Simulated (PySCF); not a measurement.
An unknown gives this computed stick spectrum. Theory: TDDFT CAM-B3LYP/def2-SVPD, vertical, gas phase, core orbitals frozen in the response (PySCF 2.14.0, density-fitted response routines). Geometries: PBE0-D3(BJ)/def2-SVP, one conformer each.

| state | λ (nm) | f |
| --- | --- | --- |
| S1 | 195.1 | 0.0016 |
| S2 | 179.3 | 0.0041 |
| S3 | 170.1 | 0.062 |
| S4 | 166.3 | 0.034 |
| S5 | 164.2 | 0.0050 |
| S6 | 164.2 | 0.011 |

Orbital energies (eV): HOMO-3 -10.47, HOMO-2 -9.81, HOMO-1 -9.51, HOMO -8.79, LUMO 0.81, LUMO+1 1.19, LUMO+2 1.79.

Problem. Which candidate is it? All have the formula C3H10Si2.
A. `C[SiH]1C[SiH2]C1`
B. `[SiH3]/C=C\[SiH2]C`
C. `C[SiH2]/C=C/[SiH3]`
D. `CC1[SiH2]C[SiH2]1`

Solution. D. Its S1 lies at 6.35 eV; the nearest of the others has S1 at 6.64 eV. S1 is HOMO→LUMO (92%). Löwdin shares by element: HOMO carbon 40% or more, silicon 30% (atoms not listed hold the other 30%); LUMO silicon 30%, carbon 20% or more (atoms not listed hold the other 50%). At the same level the other candidates give, for their lowest levels:
- `C[SiH2]/C=C\[SiH3]`: 214 nm (f 0.003); 192 nm (f 0.398); 170 nm (f 0.006); 167 nm (f 0.002); 162 nm (f 0.003); T1 3.90 eV; HOMO -9.12, LUMO 0.13 eV
- `C[SiH2]/C=C/[SiH3]`: 210 nm (f 0.000); 185 nm (f 0.615); 170 nm (f 0.001); 160 nm (f 0.001); 159 nm (f 0.005); T1 4.04 eV; HOMO -9.19, LUMO 0.27 eV
- `C[SiH]1C[SiH2]C1`: 187 nm (f 0.001); 180 nm (f 0.001); 175 nm (f 0.001); 165 nm (f 0.000); 161 nm (f 0.067); T1 6.42 eV; HOMO -8.77, LUMO 1.17 eV
Triplets come from the Tamm–Dancoff approximation.

Cost: 4 timed runs behind this (TDDFT CAM-B3LYP/def2-SVPD; inputs of 15 atoms) took 62 s to 2.1 min of wall time each, on one thread of Arm Neoverse V1 (where recorded). Some hosts were shared with other jobs, which can slow a run.
